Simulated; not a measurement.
A set of 12 reactions (isomerisation), with CCSD(T)/CBS values in kJ/mol:

```json
{"reaction": "`CC1(O)CC1` → `C=CCCO`", "ΔE": "-10.5"}
{"reaction": "`C1[SiH2][SiH2][Te]1` → `[SiH3]C1[SiH2][Te]1`", "ΔE": "33.7"}
{"reaction": "`C/C=N\\[SiH3]` → `C=C[SiH2]N`", "ΔE": "-54.3"}
{"reaction": "`C[SiH2]SSC` → `[SiH3]CSCS`", "ΔE": "143.4"}
{"reaction": "`N[SiH2]CCl` → `C[SiH](N)Cl`", "ΔE": "-191.7"}
{"reaction": "`FC1=CC(F)C1` → `F/C=C\\C=C/F`", "ΔE": "-26.3"}
{"reaction": "`OCC1CO1` → `CC=C(O)O`", "ΔE": "-94.4"}
{"reaction": "`C#COCF` → `OC1=C(F)C1`", "ΔE": "44.6"}
{"reaction": "`Cc1ccncc1` → `N#CC1C=CCC1`", "ΔE": "69.7"}
{"reaction": "`C[N]=[W](=[O])([F])[O]C` → `C[N](C)[W](=[O])(=[O])[F]`", "ΔE": "-62.4"}
{"reaction": "`C=C[SiH2]BN` → `BN([SiH3])C=C`", "ΔE": "-15.5"}
{"reaction": "`C1NC[SiH2]1` → `CN1C[SiH2]1`", "ΔE": "13.7"}
```

Calculated with an electronic-structure code (gas phase, PBE0-D4/def2-TZVP geometries, no zero-point term in ΔE). CCSD(T)/CBS adds triple-zeta CCSD(T) − MP2 to the extrapolated MP2 energy (def2 sets, frozen cores). Double bonds are as drawn, so ΔE can hold a change between cis and trans. DFT in def2-TZVPP. B3LYP here is the variant with VWN-RPA as its local correlation; programs differ in this. Elements past krypton have def2 core potentials. For Te, W outer-core shells are correlated without core-valence functions, which leaves a few kJ/mol of doubt a bond. Each species was taken in one conformer, which may not be the lowest. Close contacts that the SMILES don't draw, and that count in the energies: Si···N 2.31 Å in `C1NC[SiH2]1`.

(1) Give the mean, mean absolute and largest difference (level minus CCSD(T)/CBS, kJ/mol) for: PBE-D4, B3LYP-D4, ωB97M-V, PBE, PBE0, B3LYP, MP2/def2-TZVPP, SCS-MP2/def2-TZVPP, CCSD/def2-TZVPP, CCSD(T)/def2-TZVPP, HF/def2-QZVPP, MP2/def2-QZVPP, SCS-MP2/def2-QZVPP, HF/CBS(def2). (Estimate.)

The largest T1 diagnostic in the set is 0.021, for `C[N](C)[W](=[O])(=[O])[F]` (customary mark 0.02).

CCSD(T)/CBS is a level of theory with its own doubt, and the functionals carry their triple-zeta basis error, so these figures describe this set and don't rank the functionals.

Answers

(1) The program gave:
```json
{"level": "PBE-D4", "mean": "4.4", "mean absolute": "11.3", "largest": "32.9"}
{"level": "B3LYP-D4", "mean": "1.3", "mean absolute": "8.1", "largest": "29.9"}
{"level": "ωB97M-V", "mean": "1.5", "mean absolute": "3.3", "largest": "9.2"}
{"level": "PBE", "mean": "4.8", "mean absolute": "11.4", "largest": "31.3"}
{"level": "PBE0", "mean": "5.9", "mean absolute": "10.5", "largest": "-27.9"}
{"level": "B3LYP", "mean": "1.8", "mean absolute": "8.3", "largest": "27.2"}
{"level": "MP2/def2-TZVPP", "mean": "-0.5", "mean absolute": "5.8", "largest": "12.5"}
{"level": "SCS-MP2/def2-TZVPP", "mean": "-1.2", "mean absolute": "5.8", "largest": "-13.7"}
{"level": "CCSD/def2-TZVPP", "mean": "0.0", "mean absolute": "3.6", "largest": "-14.5"}
{"level": "CCSD(T)/def2-TZVPP", "mean": "-0.4", "mean absolute": "2.3", "largest": "-6.0"}
{"level": "HF/def2-QZVPP", "mean": "1.8", "mean absolute": "9.6", "largest": "33.2"}
{"level": "MP2/def2-QZVPP", "mean": "-0.3", "mean absolute": "5.9", "largest": "11.9"}
{"level": "SCS-MP2/def2-QZVPP", "mean": "-1.1", "mean absolute": "4.7", "largest": "-10.3"}
{"level": "HF/CBS(def2)", "mean": "1.8", "mean absolute": "9.6", "largest": "33.2"}
```

Wall times of runs on species here (8 to 14 atoms): PBE-D4/def2-TZVPP single point (24 runs), 1.7 to 15 s each on 2 to 4 threads, plus one NVIDIA H100 GPU for 6 of the runs; B3LYP-D4/def2-TZVPP single point (24 runs), 2.7 to 12 s each on 2 to 4 threads, plus one NVIDIA H100 GPU for 6 of the runs; B97M-V/def2-TZVPP single point (18 runs), 4.9 to 21 s each on 2 to 4 threads, plus one NVIDIA H100 GPU for 6 of the runs; MP2/def2-QZVPP single point (24 runs), 5.5 to 51 s each on 2 to 4 threads, plus one NVIDIA H100 GPU for 6 of the runs; PBE0-D4/def2-TZVP relaxation (24 runs), 15 to 97 s each on 2 to 4 threads, plus one NVIDIA H100 GPU for 7 of the runs; CCSD(T)/def2-TZVPP single point (24 runs), 6 s to 7 min each on 2 to 4 threads, plus one NVIDIA H100 GPU for 7 of the runs. They ran on various AMD EPYC, Arm Neoverse and Intel Xeon processors (where recorded). Some hosts and some GPUs were shared, so the times are rough. The program was a development build.
